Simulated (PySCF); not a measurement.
# Telling isomers of C7H13NSi apart by NMR

Gas phase, a single conformation, equivalent nuclei averaged, relativity neglected. Geometry: GFN2-xTB; PBE0/pcSseg-1 with gauge-including orbitals; PySCF 2.14.0 with density-fitted response routines.

Scale: $^{1}$H (σref 31.72) and $^{13}$C (σref 186.93) against TMS (reference shieldings calculated alike). Where no couplings were computed, multiplicities follow the n + 1 count of equivalent neighbours, and m marks all less simple cases (inequivalent or close neighbours, rings, F or P nearby). Shifts are as computed. Against solution values, carbons near 30 ppm lie about +3 ppm off and those near 130 ppm about +5 ppm. Of 1211 compounds with measured shifts, 218 miss one by over three times the rms of a fit or turn the order of signals round; such compounds aren't used in these exercises. OH and NH positions are gas-phase values without hydrogen bonding to other molecules.

(1) Tabulate the signals of `C/C=C(\C#N)C(C)(C)[SiH3]`, `C#C[C@](C)(N[SiH3])C(=C)C`, `C=C([SiH3])/C=N\C1CCC1` and their relative energies.

(2) What is the quickest way to tell C/C=C(\C#N)C(C)(C)[SiH3] from C=C([SiH3])/C=N\C1CCC1?

(3) What is the quickest way to tell C#C[C@](C)(N[SiH3])C(=C)C from C=C([SiH3])/C=N\C1CCC1?

(4) What is the quickest way to tell C/C=C(\C#N)C(C)(C)[SiH3] from C#C[C@](C)(N[SiH3])C(=C)C?

Results:

(1) 
```tsv
SMILES	carbon types	δC	δH	E rel. (kcal/mol)
C/C=C(\C#N)C(C)(C)[SiH3]	3×C 1×CH 3×CH3	147.4, 130.1, 122.6, 29.6, 26.6, 22.0	6.29 (q, 1H), 3.91 (s, 3H), 2.29 (d, 3H), 1.34 (s, 6H)	0.0
C#C[C@](C)(N[SiH3])C(=C)C	3×C 1×CH 1×CH2 2×CH3	152.8, 124.4, 93.2, 80.4, 55.4, 34.1, 19.0	6.24 (br s, 1H), 5.47 (br s, 1H), 4.35 (s, 3H), 2.09 (s, 1H), 2.01 (s, 3H), 1.58 (s, 3H), 0.45 (br s, 1H)	33.2
C=C([SiH3])/C=N\C1CCC1	1×C 2×CH 4×CH2	164.8, 148.4, 140.1, 55.7, 32.2, 15.7	8.09 (s, 1H), 6.10 (br s, 1H), 5.78 (br s, 1H), 4.36 (m, 1H), 4.17 (s, 3H), 2.49 (m, 2H), 2.15 (m, 2H), 2.04 (m, 1H), 1.95 (m, 1H)	28.2
```

Energies are electronic energies at PBE0/pcSseg-1 on these geometries, without zero-point or thermal terms, each for the one conformer computed, which needn't be the lowest.

(2) Both give the same number of carbon signals, but DEPT or the intensities differ. The first has an allylic fully substituted sp3 carbon bonded to Si (C) at 29.6 ppm, the second a terminal =CH2 carbon at 140.1 ppm. Their most deshielded carbons lie at 147.4 and 164.8 ppm. In the proton spectra the most deshielded non-exchanging signals are 6.29 (q, 1H) and 8.09 (s, 1H).

(3) Count the carbon signals: 7 against 6. The first has an allylic fully substituted sp3 carbon bonded to N (C) at 55.4 ppm, the second a C=N carbon (CH) at 164.8 ppm. Their most deshielded carbons lie at 152.8 and 164.8 ppm. In the proton spectra the most deshielded non-exchanging signals are 6.24 (br s, 1H) and 8.09 (s, 1H).

(4) Count the carbon signals: 6 against 7. The first has an alkene CH at 147.4 ppm, the second a terminal =CH2 carbon at 124.4 ppm. Their most deshielded carbons lie at 147.4 and 152.8 ppm.

Time and hardware: 3 timed runs behind this (PBE0/pcSseg-1 NMR shielding; inputs of 22 atoms) took 1.9 to 2.6 min of wall time each, on one thread of Intel Xeon at 2.5 GHz. The hosts were shared with other jobs, which can slow a run.
